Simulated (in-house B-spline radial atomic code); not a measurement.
**Ionising the hassium ion Hs⁷⁺ with different functionals**

Computed with an all-electron radial atomic-structure program (B-spline basis): four-component Dirac-Coulomb Hamiltonian, Fermi nucleus of rms radius 5.96664 fm, spin-restricted, spherical fractional occupations for the functionals. The ionisation energy is the difference of two self-consistent energies, [Rn] 5f14 6d1 → [Rn] 5f14, without Breit or QED terms; ε is the level of the shell that loses the electron (mean over j). The electron is taken from both j subshells in proportion to 2j + 1, so the result is a j average, not the step between ground levels.

Hybrids are left out here: with spherical fractional occupations of an open shell their exact exchange keeps a self-interaction that integer-occupation calculations don't have.

```csv
method,rung,ΔSCF (eV),-ε(6d) (eV)
LDA VWN5,LDA,90.59,83.60
relativistic LDA,LDA,90.58,83.59
LDA PW92,LDA,90.58,83.59
LDA exchange-only,LDA,88.94,81.95
PBE,GGA,90.11,83.11
PBEsol,GGA,90.14,83.15
BLYP,GGA,90.16,83.13
RPBE,GGA,89.97,82.97
PW91,GGA,90.25,83.24
BP86,GGA,90.14,83.18
AM05,GGA,90.13,83.16
OLYP,GGA,90.19,83.14
```

Question: How do they compare with the NIST value?

Answer: NIST lists 91.7 eV ± 0.5 (semi-empirical, ground level to ground level). Errors run from -2.76 to -1.11 eV. The correlated functionals all miss on the same side by more than they spread, so the cause is common to them (Breit-QED terms, spin polarisation, the choice among j levels, multiplet and fine-structure energies, or a listed next ion that isn't the cheapest removal here) and closeness doesn't rank the functionals.

Cost: 12 timed runs behind this took 2.1 to 2.3 s of wall time each (median 2.2 s), on one thread (processor not recorded).
